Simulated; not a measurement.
`NB[SeH]` + `[SiH3]N[CH2][GeH3]` → `[SiH3]NB[SeH]` + `N[CH2][GeH3]`  (redistribution)

Program: an electronic-structure code. Geometries: PBE0-D4/def2-TZVP. ΔE: electronic, gas phase. CBS: MP2 limit from def2 TZ/QZ plus the TZ coupled-cluster correction, frozen cores. DFT in def2-TZVPP. B3LYP here is the variant with VWN-RPA as its local correlation; programs differ in this. For Ge, Se outer-core shells are correlated without core-valence functions, which leaves a few kJ/mol of doubt a bond. Scalar relativity is left out up to krypton. One conformer a species, not always the lowest.

`NB[SeH]`:

Z-matrix (Å, degrees):
```
N
B 1 1.389
H 1 1.006 2 124.5
H 1 1.005 2 121.8 3 180.0
Se 2 1.956 1 120.2 3 -0.0
H 2 1.192 1 120.2 3 180.0
H 5 1.464 2 94.6 1 -180.0
```

`[SiH3]N[CH2][GeH3]`:

Cartesian coordinates in Å:
```
Si -0.849 0.031 2.067
N -0.611 -0.255 0.389
C 0.701 -0.255 -0.226
Ge 0.604 0.306 -2.112
H -2.315 0.063 2.308
H -0.243 -0.995 2.969
H -0.225 1.335 2.418
H -1.296 -0.808 -0.101
H 1.339 0.468 0.291
H 1.215 -1.224 -0.162
H 0.171 1.778 -2.203
H -0.452 -0.565 -2.821
H 1.960 0.120 -2.817
```

`[SiH3]NB[SeH]`:

Cartesian coordinates in Å:
```
Si 0.903 1.163 -0.769
N 0.070 0.088 0.323
B -0.763 -0.976 -0.050
Se -1.682 -2.164 1.188
H 2.371 1.091 -0.547
H 0.568 0.743 -2.148
H 0.476 2.568 -0.538
H 0.205 0.251 1.312
H -0.958 -1.215 -1.204
H -1.191 -1.549 2.432
```

`N[CH2][GeH3]`:

Cartesian coordinates in Å:
```
N -0.900 -0.983 -0.763
C -0.029 0.181 -0.723
Ge 0.455 0.590 1.138
H -0.418 -1.808 -0.428
H -1.203 -1.181 -1.709
H 0.892 0.098 -1.319
H -0.576 1.047 -1.105
H 1.049 -0.675 1.789
H -0.783 1.024 1.936
H 1.513 1.708 1.183
```

```
          level  ΔE (kJ/mol)  difference from CCSD(T)/CBS
      r2SCAN-D4          5.0                          3.3
        PBE0-D4          5.0                          3.3
        ωB97M-V          4.1                          2.4
         B2PLYP          3.3                          1.6
         r2SCAN          4.7                          3.0
          B3LYP          4.4                          2.7
  HF/def2-TZVPP          0.8                         -0.9
CCSD/def2-TZVPP          1.1                         -0.6
 MP2/def2-QZVPP          2.9                          1.2
   HF/CBS(def2)          0.8                         -0.9
    CCSD(T)/CBS          1.7                            0
```

Largest T1 diagnostic among the species: 0.011.

CCSD(T)/CBS has its own doubt, a few kJ/mol and more with outer-core shells, so smaller differences from it don't rank the levels.

Wall-clock times of runs on species here (7 to 13 atoms): PBE0-D4/def2-TZVPP single point (4 runs), 2.5 to 4.4 s each; r2SCAN-D4/def2-TZVPP single point (4 runs), 4.4 to 7 s each; wB97M-V/def2-TZVPP single point (4 runs), 9 to 16 s each; MP2/def2-QZVPP single point (4 runs), 18 to 38 s each; PBE0-D4/def2-TZVP vibrational analysis (3 runs), 86 s to 2.3 min each; CCSD(T)/def2-TZVPP single point (4 runs), 42 s to 5.3 min each. They ran on 2 to 4 threads of Arm Neoverse V1 or Intel Xeon Platinum 8488C (where recorded). Some hosts were shared with other jobs. The program was a development build.
